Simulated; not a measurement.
BFH2 (SMILES BF), charge 0, multiplicity 1, relaxed at each level with the program; harmonic frequencies from differences of analytic forces, average atomic masses, frozen cores.

```csv
mode,HF/def2-TZVPP (cm⁻¹),PBE/def2-TZVPP (cm⁻¹),B3LYP/def2-TZVPP (cm⁻¹),wB97X-V/def2-TZVPP (cm⁻¹),CCSD(T)/cc-pVDZ (cm⁻¹),CCSD(T)/cc-pVTZ (cm⁻¹)
1,1089,988,1022,1020,1028,1040
2,1161,1047,1089,1086,1111,[?]
3,1251,1143,1178,1178,1165,[?]
4,1442,1313,1354,1358,1351,1379
5,2673,2510,2580,2586,2612,[?]
6,2761,2615,2682,2689,2711,2697
```

Problem. Modes are in rising order at each level. What belongs in the gaps?

Solution. 
- 3, CCSD(T)/cc-pVTZ (cm⁻¹): 1196
- 2, CCSD(T)/cc-pVTZ (cm⁻¹): 1101
- 5, CCSD(T)/cc-pVTZ (cm⁻¹): 2598
